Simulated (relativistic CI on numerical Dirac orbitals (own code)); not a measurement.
Radial Dirac CI calculation of Se²⁹⁺.

Command:

```sh
python run_levels.py task.json out
```

Input:

```
atom Se  Z=34  charge=29  electrons=5
nucleus A=80  rms_radius_fm=4.1400
hamiltonian dirac-coulomb  breit=off  qed=on  c_scale=1
orbitals kli  potential=per-configuration
slater_scale 1
correlation none
mixing on
grid step=0.0125 r_max=3.9
scf mixing=0.4 start=green max_iterations=150 tolerance=2e-08 node_fill=0.05
configurations
  [He] 2s2 2p
end
```

Output:

```
SCF 1: [He] 2s2 2p
 iter      energy (Ha)   residual   last orbital (Ha)
    1     -1533.686981   1.63e+00   -137.75157
    2     -1534.846471   9.72e-01   -130.26238
    3     -1535.488103   1.10e-02   -119.85325
    4     -1535.488039   9.73e-03   -119.84811
    5     -1535.488048   2.49e-05   -119.73251
    6     -1535.488048   1.49e-05   -119.73269
    7     -1535.488048   3.58e-08   -119.73275
    8     -1535.488048   1.51e-08   -119.73275
orbital energies (Ha): 1s -540.3628  2s -124.9574  2p1/2 -121.6067  2p3/2 -119.7328
configuration averages (Ha): Dirac-Coulomb, Breit, QED
  2p                           -1535.488048    0.000000    0.778402
levels: no., configuration, term, J, E (cm-1), weight
   1 2p                     2P*  1/2              0.0  1.00
   2 2p                     2P*  3/2         401235.4  1.00
lowest total energy -1535.928430 Ha
end: converged
```

Against the reference input this run has: Breit term off. The reference run ends at -1535.213958 Ha with Breit and QED terms.
